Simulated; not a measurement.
Species: C$_{8}$H$_{6}$OS, SMILES `c1coc(-c2cccs2)c1` (O–C–C–S torsion 180°) (charge 0, multiplicity 1).

Task: Give a relaxed geometry from PBE0-D3(BJ)/def2-SVP.

Result: One answer among several that fit: the end point of this relaxation, one of several conformers (outside a Z-matrix the atoms follow the SMILES, hydrogens last).
Z-matrix (Å, degrees):
```
C
C 1 1.3790
H 2 1.0899 1 122.37
C 2 1.4197 3 124.93 1 180.00
C 4 1.3703 2 112.66 3 180.00
H 5 1.0890 4 128.38 2 -180.00
H 4 1.0908 5 123.27 6 0.00
C 1 1.4424 2 127.87 3 0.00
O 8 1.3540 1 116.87 2 0.00
C 9 1.3487 8 107.87 1 180.00
C 10 1.3635 9 110.38 8 0.00
C 8 1.3729 9 109.57 10 0.00
H 10 1.0867 9 116.14 8 -180.00
H 11 1.0877 10 126.60 13 0.00
H 12 1.0879 8 126.17 9 180.00
S 5 1.7181 6 119.87 4 180.00
```
